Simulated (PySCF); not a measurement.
Identify the unknown among the candidates.

All candidates are C3H9NOSi.

- Rotational structure: rotational constants A, B, C: 4.940, 2.392, 1.957 GHz [PBE0-D3(BJ)/def2-SVP]
- UV, strongest line: among the 10 lowest singlet transitions: S2 at 6.58 eV (188 nm, f = 0.056) [TDDFT PBE0/def2-SVPD]
- NMR, other nuclei: isotropic shieldings of nuclei other than C and H, by class: 194 (1 N), 253 (1 O), 332 (1 Si) ppm [GIAO PBE/pcSseg-2]
- UV, first state: lowest singlet excitation: 6.08 eV (204 nm, f = 0.012) [TDDFT PBE0/def2-SVPD]
- 1H NMR: chemical shifts (computed TMS as zero) by class: 5.24 (1 H), 3.35 (1 H), 3.07 (1 H), 2.04 (1 H), 1.69 (1 H), 1.69 (1 H), 0.90 (1 H), 0.69 (1 H), 0.43 (1 H) ppm [GIAO PBE/pcSseg-2]
- Polarisability: 70.8 au [PBE0/def2-SVPD]
- 13C NMR: chemical shifts (computed TMS as zero) by class: 50.6 (1 C), 29.5 (1 C), 16.0 (1 C) ppm [GIAO PBE/pcSseg-2]
- Dipole: 2.13 D [PBE0/def2-SVPD]
- Valence photoelectron: vertical ionisation energy: 8.85 eV [ΔSCF PBE0/def2-SVPD]

The electronic properties come from PySCF, for the isolated species, density fitting. Levels stand in brackets. Geometry: PBE0-D3(BJ)/def2-SVP, one conformer, isolated molecule. NMR classes are plain means over equivalent atoms (diastereotopic ones count apart unless rotation or inversion swaps them), as if these changed places fast.

Question: Which candidate is it?
A. `O[Si@H]1CCCN1`
B. `C=CO[SiH2]NC`
C. `C[SiH2]NC(C)=O`
D. `C=N[SiH2]COC`
E. `C=N[SiH2]OCC`

Answer: A. It is `O[Si@H]1CCCN1`. Numbering: `[OH:1][Si@H:2]1[CH2:3][CH2:4][CH2:5][NH:6]1`. Its formula, C3H9NOSi, gives 1 degree of unsaturation: 1 ring and 0 π bonds in the structure found. 3 carbons fall into 3 classes; from least to most shielded: ring sp3 carbon bound to nitrogen [C5] (50.6 ppm), ring CH2 carbon [C4] (29.5 ppm), ring sp3 carbon bound to silicon [C3] (16.0 ppm). Hydrogen classes from least to most shielded: 1 H on an oxygen-bound silicon, Si2 (5.24 ppm), 1 H on an sp3 carbon bound to nitrogen, C5 (3.35 ppm), 1 H on an sp3 carbon bound to nitrogen, C5 (3.07 ppm), 1 H on a ring CH2 carbon, C4 (2.04 ppm), 1 H on a silicon-bound nitrogen, N6 (1.69 ppm), 1 H on a ring CH2 carbon, C4 (1.69 ppm), 1 H on an sp3 carbon bound to silicon, C3 (0.90 ppm), 1 H on a silanol oxygen, O1 (0.69 ppm), 1 H on an sp3 carbon bound to silicon, C3 (0.43 ppm). The other shieldings belong to: 194 ppm, silicon-bound nitrogen [N6]; 253 ppm, silanol oxygen [O1]; 332 ppm, oxygen-bound silicon [Si2]. The first electron is taken from the HOMO, whose largest Löwdin shares are 0.57 on the silicon-bound nitrogen, 0.13 on the sp3 carbon bound to nitrogen, 0.07 on the oxygen-bound silicon and 0.06 on a methylene hydrogen. The optimised geometry has point group C1 and is an asymmetric top.

The others, at the same levels:
- `C=N[SiH2]COC` fails: its computed 13C shifts are 180.0 (1 C), 67.7 (1 C), 64.5 (1 C) ppm, 1H shifts are 9.08 (1 H), 8.83 (1 H), 5.31 (2 H), 3.79 (2 H), 3.55 (3 H) ppm and lowest singlet excitation is 4.09 eV (303 nm, f = 0.000) (against 6.08 eV).
- `C[SiH2]NC(C)=O` fails: its computed 13C shifts are 178.8 (1 C), 24.0 (1 C), -4.8 (1 C) ppm, 1H shifts are 4.91 (1 H), 4.77 (2 H), 1.93 (3 H), 0.46 (3 H) ppm and lowest singlet excitation is 5.59 eV (222 nm, f = 0.000) (against 6.08 eV).
- `C=CO[SiH2]NC` fails: its computed 13C shifts are 156.6 (1 C), 97.7 (1 C), 33.7 (1 C) ppm, 1H shifts are 6.74 (1 H), 4.95 (2 H), 4.62 (1 H), 4.22 (1 H), 2.83 (3 H), 1.43 (1 H) ppm and vertical ionisation energy is 8.53 eV (against 8.85 eV).
- `C=N[SiH2]OCC` fails: its computed 13C shifts are 177.4 (1 C), 66.8 (1 C), 20.5 (1 C) ppm, 1H shifts are 8.97 (1 H), 8.76 (1 H), 5.36 (2 H), 4.26 (2 H), 1.21 (3 H) ppm and lowest singlet excitation is 4.03 eV (308 nm, f = 0.000) (against 6.08 eV).

Each candidate is one conformer, not necessarily the lowest. Dipoles, sizes and rotational constants follow the conformer. The torsions of the flexible species, by atom-mapped SMILES:
- `[CH2:1]=[N:2][SiH2:3][CH2:4][O:5][CH3:6]`: C1–N2–Si3–C4 121°, N2–Si3–C4–O5 -170°, Si3–C4–O5–C6 -73°
- `[CH3:1][SiH2:2][NH:3][C:4]([CH3:5])=[O:6]`: C1–Si2–N3–C4 -63°, Si2–N3–C4–C5 -179°
- `[CH2:1]=[CH:2][O:3][SiH2:4][NH:5][CH3:6]`: C1–C2–O3–Si4 -168°, C2–O3–Si4–N5 79°, O3–Si4–N5–C6 71°
- `[CH2:1]=[N:2][SiH2:3][O:4][CH2:5][CH3:6]`: C1–N2–Si3–O4 124°, N2–Si3–O4–C5 58°, Si3–O4–C5–C6 -171°

The conformers of `O[Si@H]1CCCN1` aren't listed.

Wall time of the runs with 15 atoms in the input: PBE0-D3(BJ)/def2-SVP geometry optimisation, 55 s; PBE/pcSseg-2 NMR shielding (5 runs), 68 s to 2.2 min each; TDDFT PBE0/def2-SVPD (5 runs), 61 s to 4.3 min each. They ran on one thread of various Arm Neoverse processors. This isn't a like-for-like benchmark. The hosts were shared with other jobs.
